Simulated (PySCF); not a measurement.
**[Tl(OCH3)2]+ at several levels of theory**

Computed with PySCF 2.14.0 (density fitting, no spin-orbit coupling) at the geometry relaxed with PBE0:

```xyz
11
[Tl(OCH3)2]+ (singlet)
Tl    0.0000   -0.2888   -0.0396
O     1.9890   -0.4320    0.2086
C     2.9316    0.0721   -0.7245
H     2.8554   -0.4029   -1.7146
H     2.9029    1.1691   -0.8114
H     3.9022   -0.2139   -0.2820
O    -1.9890   -0.4320    0.2086
C    -2.9316    0.0721   -0.7245
H    -2.8554   -0.4029   -1.7146
H    -3.9022   -0.2139   -0.2820
H    -2.9029    1.1691   -0.8114
```

| level | basis | state | HOMO (eV) | gap (eV) | charge on Tl1 (e) | dipole about the centre of mass (D) | largest force component (eV/Å) |
| --- | --- | --- | --- | --- | --- | --- | --- |
| PBE0 | Tl def2-SVP with ECP60, O def2-SVP, C def2-SVP, H def2-SVP | singlet | -13.15 | 4.32 | 1.10 | 3.04 | 0.02 |
| TPSSh | the same | singlet | -12.29 | 3.10 | 1.06 | 2.98 | 0.33 |
| BLYP | the same | singlet | -11.39 | 1.89 | 0.93 | 2.86 | 0.65 |

Charges are Mulliken's, which hang on the basis. The relaxation used the grid (50, 194), these runs (75, 302) or, all-electron (x2c bases, spin-free X2C Hamiltonian), (99, 590).

Task: What does PBE0 with Tl def2-TZVP with ECP60, O def2-TZVP, C def2-TZVP, H def2-TZVP give here?

Result: state singlet, HOMO (eV) -13.14, gap (eV) 4.40, charge on Tl1 (e) 1.11, dipole about the centre of mass (D) 2.81, largest force component (eV/Å) 0.85. Time: 21 s on 2 threads of Arm Neoverse V2, with other jobs on the host, from free ions and atoms.

In the first row's basis the gap widens with exact exchange: 1.9 eV for BLYP (none); 3.1 to 4.3 eV for TPSSh, PBE0 (a fixed share).

A frequency check found unstable modes (1, the lowest at -29 cm⁻¹), so the relaxed geometry is a saddle point, or these are noise.
